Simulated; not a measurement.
Re+, 74 electrons, occupied as [Xe] 4f14 5d4.5 6s1 7s0.5 (fractional occupations, a model configuration).

Calculated with a radial shooting solver on a logarithmic mesh with Libxc functionals: non-relativistic Kohn-Sham, MS2 meta-GGA, spin-polarised, spherical densities, point nucleus; open shells are filled with parallel spins first (spin-orbit coupling, left out, can overturn this in heavy ions); meta-GGA in the generalised Kohn-Sham scheme; relativity is left out, which matters for an element this heavy.

Energy parts (eV):
| part | energy |
|---|---|
| total | -429579.69 |
| kinetic | 429469.41 |
| electron-nucleus | -1022199.42 |
| Hartree | 171650.39 |
| exchange-correlation | -8500.07 |

Orbitals (lengths in bohr, moments of r in powers of bohr; <r^-3> diverges for s and p1/2; r(90%) holds 90 % of the orbital's charge):
orbital  occ.  eigenvalue (eV)      <r^2>  <r^-3>   <1/r>  r(90%)
1s up       1        -65620.92  0.0005447       -   74.47  0.0359
1s down     1        -65620.90  0.0005447       -   74.47  0.0359
2s up       1        -10835.48   0.008513       -   17.48   0.131
2s down     1        -10835.26   0.008513       -   17.48   0.131
2p up       3        -10386.69   0.006299   14790   17.50   0.116
2p down     3        -10386.51   0.006298   14790   17.50   0.116
3s down     1        -2499.676    0.05318       -   6.739   0.315
3s up       1        -2499.670    0.05318       -   6.738   0.315
3p up       3        -2291.179    0.04922    3174   6.681   0.307
3p down     3        -2291.150    0.04921    3174   6.681   0.307
3d up       5        -1905.717    0.03825   560.6   6.603   0.280
3d down     5        -1905.558    0.03825   560.5   6.603   0.280
4s up       1        -518.9669     0.2599       -   2.913   0.688
4s down     1        -518.7532     0.2599       -   2.912   0.687
4p up       3        -430.9243     0.2694   725.0   2.818   0.706
4p down     3        -430.6845     0.2693   724.4   2.817   0.706
4d up       5        -271.3906     0.2917   111.4   2.622   0.751
4d down     5        -271.0781     0.2913   111.4   2.623   0.750
5s up       1         -82.2461      1.458       -   1.150    1.63
5s down     1         -79.5684      1.436       -   1.161    1.62
4f up       7         -63.0929     0.3950   21.89   2.208   0.925
4f down     7         -62.5602     0.3882   22.03   2.216   0.915
5p up       3         -56.5977      1.778   105.1   1.037    1.82
5p down     3         -53.5313      1.744   108.6   1.049    1.81
5d up     4.5         -18.4804      3.522   8.746  0.7446    2.67
5d down     0         -14.6055      3.523   9.105  0.7523    2.68
6s up       1         -13.7178      9.902       -  0.4237    4.28
7s up     0.5          -4.4983      56.38       -  0.1726    9.95

The highest occupied level is 7s up at -4.498 eV. The configuration is held as typed, so some empty levels lie below it. Summed over all electrons, <r^2> = 78.78 bohr^2, which gives a Langevin (diamagnetic) susceptibility term of -62.4 x 10^-6 cm^3/mol. The density falls to 0.001 e/bohr^3 at r = 4.17 bohr. Virial ratio -V/T = 2.00026. Spin moment in Bohr magnetons: 6. The spin density at the nucleus is 15.44 e/bohr^3 (1s -0.01, 2s -0.38, 3s -0.29, 4s 0.69, 5s -3.30, 6s 17.32, 7s 1.40). The electron density at the nucleus is 3.022e+05 e/bohr^3.

Cost: the run behind this needed 0.42 s on one thread (processor not recorded).
